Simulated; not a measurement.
Molecule: CH₃F₃GeO, charge 0, multiplicity 1. 
Structure (B3LYP-D3(BJ)/def2-TZVP minimum search):
```xyz
9

C     -2.4285    -0.3701    -0.0785
O     -1.1409    -0.7057    -0.6232
Ge     0.3024     0.0298    -0.0081
F      0.2950     1.7382    -0.1730
F      0.5439    -0.2845     1.6618
F      1.6404    -0.5861    -0.8688
H     -3.1567    -0.9606    -0.6307
H     -2.6492     0.6903    -0.2136
H     -2.4872    -0.6265     0.9808
```

Quantity: vertical ionisation energy (to the doublet state of charge +1; each state is the SCF solution reached for its spin), in eV. Cores are frozen in the correlated levels unless marked. UHF or UKS for open shells. No spin-orbit coupling. The frozen core is the preceding noble-gas configuration, with the filled d and f shells of earlier blocks. Non-relativistic. CBS(X,Y): correlation extrapolated as X^-3; Hartree-Fock from the larger set. The bracket is a focal-point correction in the basis named.

```csv
level,program,vertical ionisation energy (eV)
HF/aug-cc-pVTZ,unnamed code,10.88
HF/aug-cc-pVQZ,unnamed code,10.88
```

### Question
Estimate the value at RI-MP2/CBS(aug-cc-pVTZ,aug-cc-pVQZ)+[CCSD(T)-MP2]/aug-cc-pVTZ as computed with an electronic-structure code.

### Answer
12.24 eV, so HF/aug-cc-pVQZ differs from it by -1.36 eV.
